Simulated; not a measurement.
Cost and result up the ladder for CdI2(tzH)2 (C4H6CdI2N6) (19 atoms). Total charge 0; singlet. Geometry: PBE-D4/def2-SVP.

```tsv
atom	x (Å)	y (Å)	z (Å)
Cd1	1.2940	1.4655	-0.4211
I2	-0.0010	3.8452	-0.6285
I3	3.8173	0.4760	-0.6129
N4	0.2112	-0.1868	-1.7583
C5	0.8641	-1.1162	-2.5178
C6	-0.1024	-1.8419	-3.1963
N7	-1.2759	-1.2825	-2.7812
N8	-1.0868	-0.2831	-1.9126
H9	1.9598	-1.1838	-2.5060
H10	-0.0527	-2.6703	-3.9088
H11	-2.2318	-1.5267	-3.0542
N12	0.2677	0.7292	1.6025
C13	-0.5118	1.5143	2.4042
C14	-0.8589	0.7531	3.5093
N15	-0.2521	-0.4469	3.2773
N16	0.4281	-0.4617	2.1256
H17	-0.7561	2.5452	2.1165
H18	-1.4582	0.9589	4.4009
H19	-0.2548	-1.2875	3.8613
```

The program on 6 threads of Intel Xeon on a shared host. Times are rough, and most runs start from the orbitals of an earlier one. PBE0-D4/def2-TZVP serves as the yardstick here, not as an exact answer. Differences are given only for rows in sets of like size (and for xTB, whose basis is part of the method), since another set adds its own error. Binding counts from free atoms at the same level (Cd singlet, I doublet, N quartet, C triplet, H doublet; other spins of the atoms weren't run), without zero-point energy or a counterpoise term.

In the def2 sets Cd, I take a core potential; there is no spin–orbit coupling. B3LYP takes the VWN-RPA correlation. Correlated methods freeze 18 core orbitals; core or outer-core shells of Cd, I are correlated, in sets that lack core-valence functions. The rows differ in basis, and correlated rows in double-zeta sets carry the largest basis error.

Run but left out: HF/STO-3G, HF/def2-TZVP (restricted singlet, unstable in another Hartree–Fock run and untested here).

Correlated methods converge slowly with the basis, most of all in double-zeta sets.

```tsv
level	functions	wall time	binding energy per atom (eV)	difference from PBE0-D4/def2-TZVP (eV)	remarks
PBE-D4/def2-SVP	253	6.5 s	4.28	–	–
PBE0-D4/def2-SVP	253	13 s	4.11	–	–
PBE-D4/def2-TZVP	486	14 s	4.21	0.17	–
MP2/def2-SVP	253	18 s	3.86	–	restricted SCF unstable
r2SCAN-D4/def2-TZVP	486	27 s	3.99	-0.06	–
B3LYP-D4/def2-TZVP	486	38 s	3.99	-0.06	–
PBE0-D4/def2-TZVP	486	41 s	4.05	0.00	–
```
